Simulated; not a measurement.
Question: Cf IV, 95 electrons, occupied as [Rn] 5f8 7p1 (not the ground configuration). All-electron calculation, Dirac Kohn-Sham, BLYP, spin-unpolarised, spherical densities, point nucleus; open shells are shared between the two j in proportion to 2j + 1. Program: a radial shooting solver on a logarithmic mesh with Libxc functionals.

Spin-orbit splittings of the eigenvalues, e(l+1/2) - e(l-1/2), with zeta = 2 splitting/(2l+1) and mean radii in bohr:

| shell | occ. | splitting (eV) | zeta (eV) | <r> j=l-1/2 | <r> j=l+1/2 |
|---|---|---|---|---|---|
| 2p | 6 | 5274 | 3516 | 0.04098 | 0.05209 |
| 3p | 6 | 1236 | 823.7 | 0.1249 | 0.1448 |
| 3d | 10 | 240.6 | 96.25 | 0.1244 | 0.1301 |
| 4p | 6 | 332.4 | 221.6 | 0.2858 | 0.3240 |
| 4d | 10 | 59.54 | 23.81 | 0.3183 | 0.3293 |
| 4f | 14 | 16.32 | 4.663 | 0.3131 | 0.3185 |
| 5p | 6 | 84.80 | 56.53 | 0.6081 | 0.6882 |
| 5d | 10 | ? | ? | 0.7546 | 0.7818 |
| 5f | 8 | 1.843 | 0.5266 | 1.075 | 1.102 |
| 6p | 6 | 14.74 | 9.826 | 1.402 | 1.626 |
| 7p | 1 | 2.601 | 1.734 | 3.319 | 3.722 |

Estimate the 5d splitting.

Answer: 12.66 eV (zeta = 5.066 eV).

Run time: the calculation behind this took 0.25 s of wall time on one thread (processor not recorded).
